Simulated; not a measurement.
Reactions of `C=CC(C)(F)Cl`.

Isolated molecules relaxed with PBE0-D4/def2-TZVP; ΔE leaves out vibrations. CCSD(T)/CBS is the MP2 limit (def2-TZVPP, def2-QZVPP) plus CCSD(T) − MP2 in def2-TZVPP, frozen cores. This one scheme is used for every species. For Ge outer-core shells are correlated without core-valence functions, which leaves a few kJ/mol of doubt a bond. Scalar relativity is left out up to krypton. Each species was taken in one conformer, which may not be the lowest.

(1) Order these by ΔE at CCSD(T)/CBS, lowest first. (Best estimate.)
A. `C=CC(C)(F)Cl` + H₂ → `CC(F)Cl` + `C=C`
B. `C=CC(C)(F)Cl` + `CB(O)S` → `C=COB(C)S` + `CC(F)Cl`
C. `C=CC(C)(F)Cl` + `C[NH][GeH]([OH])[Cl]` → `C[NH][GeH]([Cl])[O]C` + `C=CC(F)Cl`
D. `C=CC(C)(F)Cl` + `OBS` → `C=CSBO` + `CC(F)Cl`

Largest T1 diagnostic: 0.014, for `C=CSBO`.

## Answers

(1) A (-9.0 kcal/mol), D (+6.1 kcal/mol), B (+11.4 kcal/mol), C (+19.4 kcal/mol).

Wall-clock times of runs on species here: PBE0-D4/def2-TZVP vibrational analysis (6 runs), 0.15 s to 2.5 min each. They ran on 2 threads of AMD EPYC 7B13 or AMD EPYC 7R13 (where recorded). Some shared hosts; development build.
